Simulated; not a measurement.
**CH3AlClI (SMILES [CH3][Al]([Cl])[I]): the vertical ionisation energy from total energies**

CH3AlClI: 7 atoms, total charge 0, spin state singlet. As SMILES, `[CH3][Al]([Cl])[I]`. Geometry: relaxed at PBE0-D4/def2-TZVP.

Both states at this one shape; open shells run unrestricted unless said. 1 Eh = 27.2114 eV.

```
                                                    level  program  singlet CH3AlClI (Eh)  doublet CH3AlClI+ (Eh)  HOMO of the first (eV)
                          SVWN5/def2-SVP (core potential)  unnamed           -1036.805349            -1036.444404                   -6.69
                         revPBE/def2-SVP (core potential)  unnamed           -1040.018528            -1039.666590                   -6.52
                         r2SCAN/def2-SVP (core potential)  unnamed           -1040.171741            -1039.809149                   -6.92
B2PLYP/def2-SVP (core potential), 15 core orbitals frozen  unnamed           -1039.535174            -1039.171798                   -8.61
```

Q: Work out the vertical ionisation energy at each level.

A: 
1. SVWN5/def2-SVP (core potential): -1036.444404 − (-1036.805349) = 0.360945 Eh = 9.82 eV; −ε(HOMO) = 6.69 eV.
2. revPBE/def2-SVP (core potential): -1039.666590 − (-1040.018528) = 0.351938 Eh = 9.58 eV; −ε(HOMO) = 6.52 eV.
3. r2SCAN/def2-SVP (core potential): -1039.809149 − (-1040.171741) = 0.362592 Eh = 9.87 eV; −ε(HOMO) = 6.92 eV.
4. B2PLYP/def2-SVP (core potential): -1039.171798 − (-1039.535174) = 0.363376 Eh = 9.89 eV; −ε(HOMO) = 8.61 eV.

No measured value is set beside it here; the levels span 9.58 to 9.89 eV. In semi-local functionals −ε(HOMO) lies far under the ionisation energy, a result of self-interaction. Spin-orbit coupling is left out.

Run times: 8 timed runs behind this (inputs of 7 atoms) took 5.4 to 82 s of wall time each (median 22 s), on one thread of Arm Neoverse V1. Launch command of the longest: `dft run input.yaml --threads 1 --pin off --max-ram 2610MiB --events-out events.jsonl --progress --plain --runs-dir runs`. The hosts were shared, and the program was a development build.
